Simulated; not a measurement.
## A barrier at the coupled-cluster level

Start structure (CH5AlCl2O, closed shell), relaxed at PBE0-D4/def2-TZVP:

Al1  (-0.064, 0.835, 0.949)
O2  (0.095, -0.736, 0.409)
C3  (-0.517, -1.513, -0.584)
Cl4  (-1.527, 2.092, 0.152)
Cl5  (0.977, 1.422, 2.648)
H6  (1.659, 1.199, -0.522)
H7  (1.414, 1.912, -0.490)
H8  (-1.320, -0.975, -1.100)
H9  (0.225, -1.820, -1.328)
H10  (-0.941, -2.416, -0.136)
(Å)

The step: CH₃AlCl₂O ([CH3][O][Al]([Cl])[Cl]) + H₂ → AlHCl₂ ([Cl][AlH][Cl]) + CH₄O ([CH3][OH]) (still joined by a long Al–O bond); bonds formed: Al1–H7, O2–H6; bonds broken: H6–H7; bonds weakened to dative contacts: Al1–O2. Computed with an electronic-structure code (basis: def2-TZVPP and def2-QZVPP); correlated methods freeze the cores. Extrapolation: Hartree–Fock as exp(−7.88 √X), correlation as X^−2.97. Energies below are by CCSD(T) at an estimated basis limit (MP2 extrapolated from triple and quadruple zeta, plus CCSD(T) − MP2 in triple zeta).

(1) What are the electronic barrier and the energy of the step, from the start structure to the end structure? (Judge from chemistry; the value comes from the calculation.)

No T1 diagnostic of these runs exceeds 0.011.

Results:

(1) The calculation gives: Barrier 22.43 kcal/mol; step energy -0.96 kcal/mol (downhill); reverse barrier, their difference, 23.39 kcal/mol. Barrier and step energy count from the start structure, the reverse barrier from the end structure.

The saddle point: One imaginary mode of 1228i cm⁻¹.
```csv
pair,start (Å),saddle (Å),end (Å)
Al1–H7,2.33,1.75,1.57
O2–H6,2.66,1.25,0.96
Al1–O2,1.67,1.80,1.94
H6–H7,0.75,1.05,2.80
```

Zero-point energy (harmonic, PBE0-D4): ZPE is 36.83 kcal/mol at the start and 37.70 kcal/mol at the saddle, so the barrier goes from 22.43 to 23.31 kcal/mol.

Labels in which every atom is bracketed show which atoms are joined, not bond orders.

For scale, one of the runs: CCSD(T)/def2-TZVPP, 258 basis functions, launched by `dft run in.yaml --threads 8 --pin off --events-out ev --progress --plain --max-ram 19148MiB`. Time: 76 s of wall clock on 8 CPU threads of an AMD EPYC 7R43; the host was shared. Peak host memory: 5.6 GiB.
